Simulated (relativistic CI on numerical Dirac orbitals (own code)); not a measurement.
**Pa55+: computed level list**

These numbers are calculated, not measured: Dirac-Coulomb-Breit CI, KLI orbitals optimised for each configuration, a model potential for QED, unscaled Slater integrals (own radial code, finite nucleus).

Configurations in the expansion (outside the closed core [Ar] 3d10): 4s²4p⁶, 4s²4p⁵4d, 4s²4p⁵4f, 4s4p⁶4d, 4s4p⁶4f, 4p⁶4d4f, 4s²4p⁵5s, 4s²4p⁵5p, 4s²4p⁵5d, 4s4p⁶5s, 4s²4p⁵5f, 4s4p⁶5p, 4s²4p⁵5g, 4s4p⁶5d, 4p⁶4f5s, 4s²4p⁵6s, 4s4p⁶5f, 4s²4p⁵6p, 4s4p⁶5g, 4s²4p⁵6d, 4s²4p⁵6f, 4p⁶4d², 4p⁵4d³, 4p⁵4d²4f, 4p⁵4d²5s, 4p⁵4d²5p, 4p⁶4f², 4p⁵4d4f², 4p⁵4f³, 4p⁵4f²5s, 4p⁵4f²5p, 4p⁶4d5s, 4p⁵4d4f5s, 4p⁵4d5s², 4p⁵4d5s5p. Double excitations out of closed p, d and f shells are left out; levels of such configurations are missing from the list, as are those of other unlisted configurations, and high levels can miss mixing partners. These lack a partner that the ground configuration has and come out too high: 4s²4p⁵5d, 4s²4p⁵5f, 4s²4p⁵5g, 4s²4p⁵6s, 4s²4p⁵6p.

| No. | Configuration | Term | J | E (eV) | % | Next component (%) | Landé g | Lifetime (s) |
| --- | --- | --- | --- | --- | --- | --- | --- | --- |
| 1 | 4s²4p⁶ | ¹S | 0 | 0.00 | 100 |  |  |  |
| 2 | 4s²4p⁵4d | ³P° | 0 | 210.11 | 100 |  |  |  |
| 3 | 4s²4p⁵4d | ³P° | 1 | 217.76 | 67 | 32 ³D° | 1.167 | 5.16e-11 |
| 4 | 4s²4p⁵4d | ³F° | 3 | 220.36 | 55 | 37 ¹F° | 1.062 | 2.39e-02 |
| 5 | 4s²4p⁵4d | ³D° | 2 | 222.45 | 53 | 19 ³F° | 1.067 | 1.76e-03 |
| 6 | 4s²4p⁵4d | ³F° | 4 | 273.29 | 100 |  | 1.242 | 1.16e-06 |
| 7 | 4s²4p⁵4d | ¹D° | 2 | 276.85 | 47 | 43 ³P° | 1.201 | 8.26e-07 |
| 8 | 4s²4p⁵4d | ³D° | 3 | 284.11 | 70 | 28 ¹F° | 1.227 | 7.57e-07 |
| 9 | 4s²4p⁵4d | ¹P° | 1 | 307.86 | 54 | 25 ³D° | 0.971 | 4.72e-13 |
| 10 | 4s²4p⁵4d | ³F° | 2 | 501.06 | 73 | 21 ¹D° | 0.760 | 4.44e-09 |
| 11 | 4s²4p⁵4d | ¹P° | 1 | 527.99 | 45 | 43 ³D° | 0.839 | 1.21e-13 |
| 12 | 4s²4p⁵4f | ³D | 1 | 530.82 | 98 | 2 4s4p⁶4d ³D | 0.493 | 1.50e-12 |
| 13 | 4s²4p⁵4f | ³D | 2 | 538.81 | 65 | 34 ³F | 0.989 | 1.26e-12 |
| 14 | 4s²4p⁵4f | ³G | 4 | 540.04 | 55 | 41 ¹G | 1.030 | 1.04e-12 |
| 15 | 4s²4p⁵4f | ³F | 3 | 544.55 | 53 | 23 ³G | 1.003 | 9.98e-13 |
| 16 | 4s²4p⁵4f | ³G | 5 | 553.88 | 100 |  | 1.193 | 1.50e-12 |
| 17 | 4s²4p⁵4f | ¹F | 3 | 557.76 | 47 | 40 ³D | 1.127 | 1.60e-12 |
| 18 | 4s²4p⁵4d | ³P° | 2 | 560.13 | 45 | 37 ³D° | 1.273 | 4.38e-09 |
| 19 | 4s²4p⁵4f | ³F | 4 | 563.28 | 70 | 25 ¹G | 1.170 | 1.43e-12 |
| 20 | 4s²4p⁵4d | ³F° | 3 | 563.57 | 43 | 34 ¹F° | 1.103 | 4.25e-09 |
| 21 | 4s²4p⁵4f | ¹D | 2 | 564.69 | 64 | 21 ³F | 0.947 | 1.74e-12 |
| 22 | 4s4p⁶4d | ³D | 1 | 671.52 | 98 | 2 4s²4p⁵4f ³D | 0.491 | 1.43e-13 |
| 23 | 4s4p⁶4d | ³D | 2 | 675.15 | 69 | 29 ¹D | 1.106 | 1.56e-13 |
| 24 | 4s4p⁶4d | ³D | 3 | 726.20 | 98 | 1 4s²4p⁵4f ³F | 1.320 | 1.64e-13 |
| 25 | 4s4p⁶4d | ¹D | 2 | 737.60 | 71 | 29 ³D | 1.041 | 1.62e-13 |
| 26 | 4s²4p⁵4f | ³G | 3 | 822.83 | 72 | 20 ¹F | 0.820 | 1.03e-12 |
| 27 | 4s²4p⁵4f | ³F | 2 | 832.03 | 44 | 35 ¹D | 0.881 | 9.50e-13 |
| 28 | 4s²4p⁵4f | ³D | 3 | 841.95 | 52 | 30 ³F | 1.194 | 1.01e-12 |
| 29 | 4s²4p⁵4f | ³G | 4 | 842.34 | 40 | 34 ¹G | 1.078 | 1.51e-12 |
| 30 | 4s4p⁶4f | ³F° | 2 | 990.40 | 100 |  | 0.659 | 1.54e-13 |
| 31 | 4s4p⁶4f | ³F° | 3 | 992.75 | 76 | 24 ¹F° | 1.055 | 1.46e-13 |
| 32 | 4s4p⁶4f | ³F° | 4 | 1007.17 | 100 |  | 1.243 | 1.52e-13 |
| 33 | 4s4p⁶4f | ¹F° | 3 | 1012.58 | 76 | 24 ³F° | 1.014 | 1.54e-13 |
| 34 | 4s²4p⁵5s | ³P° | 2 | 1199.05 | 100 |  | 1.493 | 5.79e-11 |
| 35 | 4s²4p⁵5s | ¹P° | 1 | 1201.81 | 66 | 34 ³P° | 1.161 | 6.93e-14 |
| 36 | 4s²4p⁵5p | ³P | 1 | 1272.22 | 49 | 32 ³S | 1.515 | 8.64e-14 |
| 37 | 4s²4p⁵5p | ³D | 2 | 1273.44 | 50 | 33 ¹D | 1.157 | 8.66e-14 |
| 38 | 4p⁶4d² | ³F | 2 | 1345.43 | 71 | 24 ¹D | 0.770 |  |
| 39 | 4p⁶4d² | ³P | 0 | 1358.09 | 67 | 32 ¹S |  |  |
| 40 | 4s²4p⁵5p | ¹P | 1 | 1398.46 | 55 | 36 ³S | 1.314 | 1.23e-13 |
| 41 | 4s²4p⁵5p | ³D | 3 | 1398.64 | 100 |  | 1.327 | 1.22e-13 |
| 42 | 4p⁶4d² | ³F | 3 | 1401.49 | 99 | 1 4p⁵4d²4f ³F | 1.075 |  |
| 43 | 4s²4p⁵5p | ³P | 2 | 1403.06 | 67 | 33 ¹D | 1.328 | 1.19e-13 |
| 44 | 4p⁶4d² | ³P | 2 | 1407.22 | 50 | 28 ¹D | 1.170 |  |
| 45 | 4p⁶4d² | ¹G | 4 | 1409.14 | 73 | 26 ³F | 1.058 |  |

Energies count from the lowest computed level; ° marks odd parity; lifetimes are radiative, by E1, M1, E2, M2, E3 decay to levels of this space only; some are left blank where a channel outside the calculation adds to the decay or the decay crosses a small, uncertain gap.

The mean weight of the leading LS term, summed over parents, in these 45 levels is 70 %, and that of the leading jj configuration (from the same eigenvectors) 99 %, so jj coupling describes them better and the LS labels are nominal.

At this charge energies of transitions that change n are usually good to better than 1 %, and those within a shell (Δn = 0) to a few per cent.

LS names give the leading component of a level, which can be under half, so a name can repeat, a term be missing and a line seem to break the LS rules.

The run behind this took 4.8 s (wall time) on one thread of Intel Xeon 6975P-C (Granite Rapids). The host was shared, so the time is rough.
